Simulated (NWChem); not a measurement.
```csv
,SMILES,formula,geometry optimised at
A,[Cl][Mg][I],MgICl,PBE0/def2-SVP
B,[CH3][Cd][SeH],CH4CdSe,PBE0/def2-SVP
C,[SH][InH][SH],InH3S2,PBE-D3(BJ)/def2-SVP
D,Cl[SiH2]Br,SiH2BrCl,PBE0/def2-SVP
```

Rank by dipole moment, lowest first, as NWChem gives it at B3LYP/def2-SVP; def2 core potentials past Kr. Flexible species stand in one conformer each, which need not be the lowest.

A (0.47 D), D (1.20 D), B (1.92 D), C (2.59 D)
